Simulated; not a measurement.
All-electron atom: Rn4+ in [Hg] 6p2.

All-electron calculation, scalar-relativistic Kohn-Sham, PBE, spin-polarised, spherical densities, point nucleus; open shells are filled with parallel spins first (spin-orbit coupling, left out, can overturn this in heavy ions). Program: a radial shooting solver on a logarithmic mesh with Libxc functionals.

Energy parts (hartree):
| part | energy |
|---|---|
| total | -23552.9058 |
| kinetic | 27032.9237 |
| electron-nucleus | -58985.4107 |
| Hartree | 8817.7675 |
| exchange-correlation | -418.1863 |

Orbitals (lengths in bohr, moments of r in powers of bohr; r(90%) holds 90 % of the orbital's charge):
| orbital | occ. | eigenvalue (hartree) | <r> | r(90%) | <1/r> |
|---|---|---|---|---|---|
| 1s up | 1 | -3627.058 | 0.01503 | 0.0277 | 109.5 |
| 1s down | 1 | -3627.056 | 0.01503 | 0.0277 | 109.5 |
| 2s up | 1 | -661.7873 | 0.06322 | 0.0985 | 25.75 |
| 2s down | 1 | -661.7864 | 0.06322 | 0.0985 | 25.75 |
| 2p up | 3 | -561.1449 | 0.05800 | 0.0947 | 22.18 |
| 2p down | 3 | -561.1433 | 0.05800 | 0.0947 | 22.18 |
| 3s up | 1 | -163.5234 | 0.1631 | 0.239 | 9.526 |
| 3s down | 1 | -163.5221 | 0.1631 | 0.239 | 9.526 |
| 3p up | 3 | -135.0788 | 0.1660 | 0.248 | 8.506 |
| 3p down | 3 | -135.0773 | 0.1660 | 0.248 | 8.506 |
| 3d up | 5 | -107.8972 | 0.1506 | 0.233 | 7.949 |
| 3d down | 5 | -107.8959 | 0.1506 | 0.233 | 7.949 |
| 4s up | 1 | -40.21397 | 0.3565 | 0.510 | 4.126 |
| 4s down | 1 | -40.21174 | 0.3565 | 0.510 | 4.126 |
| 4p up | 3 | -30.90482 | 0.3816 | 0.552 | 3.680 |
| 4p down | 3 | -30.90246 | 0.3816 | 0.552 | 3.680 |
| 4d up | 5 | -20.69898 | 0.3987 | 0.592 | 3.318 |
| 4d down | 5 | -20.69633 | 0.3987 | 0.592 | 3.318 |
| 4f up | 7 | -9.57595 | 0.4070 | 0.639 | 2.952 |
| 4f down | 7 | -9.57302 | 0.4070 | 0.638 | 2.952 |
| 5s up | 1 | -9.01445 | 0.7682 | 1.09 | 1.793 |
| 5s down | 1 | -9.00800 | 0.7682 | 1.09 | 1.793 |
| 5p up | 3 | -6.29644 | 0.8697 | 1.24 | 1.545 |
| 5p down | 3 | -6.28967 | 0.8690 | 1.24 | 1.546 |
| 5d up | 5 | -3.29112 | 1.068 | 1.57 | 1.228 |
| 5d down | 5 | -3.27661 | 1.062 | 1.56 | 1.234 |
| 6s up | 1 | -2.30338 | 1.747 | 2.47 | 0.7417 |
| 6s down | 1 | -2.24016 | 1.737 | 2.46 | 0.7488 |
| 6p up | 2 | -1.67486 | 2.084 | 2.96 | 0.6122 |
| 6p down | 0 | -1.60367 | 2.089 | 2.98 | 0.6124 |

The highest occupied level is 6p up at -45.575 eV. Spin moment in Bohr magnetons: 2. Summed over all electrons, <r^2> = 42.18 bohr^2, which gives a Langevin (diamagnetic) susceptibility term of -33.4 x 10^-6 cm^3/mol. For comparison, the ionisation energy in NIST's Atomic Spectra Database is 53 eV (theoretical). In exact Kohn-Sham theory the highest level is minus the ionisation energy, but local and semilocal functionals leave it too shallow, through self-interaction and a potential that decays too fast; potentials with the right tail come closer.

The calculation behind this took 0.35 s (wall time) on one thread (processor not recorded).
